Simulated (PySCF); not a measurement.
Input for PySCF:
```python
from pyscf import gto, scf, cc

mol = gto.Mole()
mol.atom = '''
    C    -0.00000000   -0.00000000   -0.48312722
    N     0.00000000    0.00000000    0.64165945
    H    -0.00000000   -0.00000000   -1.59285286
'''
mol.basis = '6-311g**'
mol.charge = 1
mol.spin = 1
mol.verbose = 4
mol.build()

mf = scf.UHF(mol)
mf.kernel()

mycc = cc.CCSD(mf)
mycc.kernel()
et = mycc.ccsd_t()
print('E(CCSD(T)) = %.10f' % (mycc.e_tot + et))
```

### Question
What number of basis functions does CCSD(T)/6-311G** (PySCF) give?

### Answer
42

### Question
What MP2 correlation energy does CCSD(T)/6-311G** give?

### Answer
-0.2670 Eh

### Question
Estimate the nuclear repulsion energy that CCSD(T)/6-311G** returns for this input.

### Answer
24.2786 Eh

### Question
Estimate the total energy that CCSD(T)/6-311G** returns for this input.

### Answer
-92.7503 Eh

### Question
What coupled-cluster correlation energy (without the perturbative part) does CCSD(T)/6-311G** give?

### Answer
-0.2913 Eh

### Question
Estimate the SCF-reference Mulliken (on the basis functions themselves) charges in atom order that CCSD(T)/6-311G** returns for this input.

### Answer
C1 0.59, N2 0.05, H3 0.37

These values belong to the state on which the SCF converged, which isn't shown to be the lowest.
